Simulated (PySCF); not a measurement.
Compound: C3H3IO.
Atom-mapped SMILES: `[O:1]=[C:2]=[CH:3][CH2:4][I:5]` (hydrogens: H6 on C3; H7, H8 on C4)

Method: PySCF, PBE0-D3(BJ)/def2-SVP geometry optimisation, gas phase, def2 core potentials past Kr; density fitting, grid level 1; the optimiser is geomeTRIC in internal coordinates, started from a GFN2-xTB structure with every atom displaced at random (about 0.01 Å).

Step 0: E = -13297.3366 eV
```
atom  x, y, z in Å  |  force x, y, z in eV/Å
O1      2.5971    0.5078    0.5662   -1.762  -0.541  -0.731
C2      1.5722    0.1063    0.1483    2.453   0.627   0.889
C3      0.4483   -0.4152   -0.2874    0.601   0.133   0.062
C4     -0.8342   -0.0466    0.2353   -1.270   0.082   0.089
I5     -1.9288    1.3775   -1.0689   -0.050   0.027   0.059
H6      0.5179   -1.0785   -1.1243    0.168  -0.564  -0.704
H7     -0.8059    0.4342    1.2073   -0.009   0.227   0.309
H8     -1.5116   -0.9046    0.2711   -0.131   0.010   0.025
```

Step 1: E = -13297.3568 eV
```
atom  x, y, z in Å  |  force x, y, z in eV/Å
O1      2.4354    0.6492    0.6220    0.809   0.049   0.175
C2      1.5764    0.0593    0.1307   -0.668   0.225  -0.034
C3      0.4729   -0.4944   -0.3386   -0.107  -0.141  -0.030
C4     -0.8189   -0.0541    0.2296    0.002  -0.058  -0.152
I5     -1.8730    1.4385   -1.0168   -0.012   0.000   0.014
H6      0.5280   -1.1830   -1.1817    0.017  -0.048  -0.004
H7     -0.7217    0.4356    1.2034   -0.006   0.021   0.031
H8     -1.5440   -0.8701    0.2988   -0.034  -0.048  -0.001
```

Step 2: E = -13297.3891 eV
```
atom  x, y, z in Å  |  force x, y, z in eV/Å
O1      2.5243    0.5992    0.5933    0.217  -0.206  -0.095
C2      1.6019    0.0697    0.1360   -0.410   0.348   0.183
C3      0.4728   -0.4590   -0.3115    0.006  -0.089  -0.037
C4     -0.8408   -0.0509    0.2289    0.100   0.019  -0.025
I5     -1.9086    1.4200   -1.0311    0.009  -0.009   0.014
H6      0.5298   -1.1486   -1.1546    0.068  -0.058  -0.037
H7     -0.7772    0.4371    1.2072   -0.005   0.008   0.009
H8     -1.5470   -0.8864    0.2794    0.016  -0.012  -0.012
```

Question: Estimate the geometry and energy of step 3. (The exact step hangs on the optimiser's Hessian estimate; all steps are aligned on step 2, rigid shifts and turns removed.)

Answer: E = -13297.4076 eV, largest force 0.399 eV/Å
```
atom  x, y, z in Å  |  force x, y, z in eV/Å
O1      2.5784    0.5443    0.5701   -0.348  -0.132  -0.144
C2      1.5909    0.0976    0.1520    0.344   0.032   0.062
C3      0.4668   -0.4368   -0.3016    0.030   0.088   0.071
C4     -0.8511   -0.0450    0.2272   -0.051  -0.047   0.003
I5     -1.9354    1.4055   -1.0361   -0.016   0.022  -0.017
H6      0.5504   -1.1332   -1.1414    0.049   0.033   0.030
H7     -0.8038    0.4439    1.2069   -0.001  -0.021  -0.019
H8     -1.5409   -0.8953    0.2705   -0.008   0.024   0.014
```

The energy changes by -0.0184 eV. The first-order estimate −F·Δx gives -0.0395 eV and the mean of the old and new forces, exact on a quadratic surface, -0.0169 eV. The step makes an angle of 56° with the force vector and moves no atom by more than 0.080 Å.

The cost below is that of the whole optimisation. Hardware: one thread of an Intel Xeon Platinum 8488C, no GPU, on a shared host. Cost: 33 s of wall time, 0.41 GiB resident at most.
